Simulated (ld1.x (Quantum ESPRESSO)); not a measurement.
**BLYP TM dataset for Ba (Z = 56), scalar-relativistic all-electron reference.**

```json
{"Element": "barium (Ba)", "Generator": "ld1.x (Quantum ESPRESSO) 7.5", "Type": "norm-conserving Troullier–Martins (Kleinman–Bylander form)", "Functional": "BLYP", "Relativity": "scalar-relativistic", "Frozen core": "[Kr] 4d10", "Valence charge": "10", "Reference configuration": "5s2 5p6 5d0 6s1.5 6p0.5", "Partial waves": "5s (bound): rc 2.00 bohr; 5p (bound): rc 3.25 bohr; 5d (bound, empty): rc 2.90 bohr", "Local potential": "all-electron potential smoothed inside 2.60 bohr (lloc = -1)", "Core correction": "Bessel-smoothed model core inside 1.90 bohr"}
```

Occupied shells without a wave of their own: 6p, 6s. They enter only through the test configuration that unscreens the potential, and ld1.x also counts them in the model core charge.

All-electron outer shells of the reference configuration (BLYP, scalar-relativistic, ld1.x):

```csv
shell,level (eV),outermost node (bohr),outermost maximum (bohr)
4p,-181.20,0.35,0.65
4d,-89.96,0.32,0.70
5s,-34.01,0.80,1.47
5p,-19.04,0.86,1.67
6s,-3.40,1.96,4.00
5d,-2.28,1.00,2.49
6p,-1.32,2.35,5.40
```

Question: Does the generator finish with these settings?

Answer: Yes, a potential is produced.

Question: Estimate the cutoffs (Ry, on a coarse ladder) from which the occupation-weighted sum of valence levels, in a spherical-Bessel basis at the reference potential, stays within 10 and 1 mRy of its value at 400 Ry.

Answer: 35 Ry and 55 Ry.

Question: Does the potential have ghost states?

Answer: No extra level below or beside the all-electron valence levels (s, p, d, f tested).

Question: Which valence shell sets the plane-wave cutoff?

Answer: 5s: its level needs 40 Ry to come within 1 mRy, against 30 Ry for 6s.

Question: Tests: 5s2 5p6 5d0 6s2 6p0; 5s2 5p6 5d0 6s1 6p0; 5s2 5p6 5d0 6s0 6p0; 5s2 5p6 5d1 6s0 6p0; 5s2 5p6 5d0 6s1.5 6p0; 5s2 5p6 5d1 6s1 6p0; 5s2 5p6 5d0 6s0 6p2. Which has the largest error in its energy relative to the reference configuration, and how large is it?

Answer: 5s2 5p6 5d0 6s0 6p2, with +181 meV (all-electron minus pseudo) on +3.29 eV.

ld1.x takes every shell without a wave as core, so the model core holds the 6p, 6s electrons as well and exchange and correlation see them twice. This cancels in the reference configuration, but the file is broken for other ones, and its errors say nothing about a proper core correction.

Time and hardware: the run behind this took 2 s on one thread (processor not recorded).
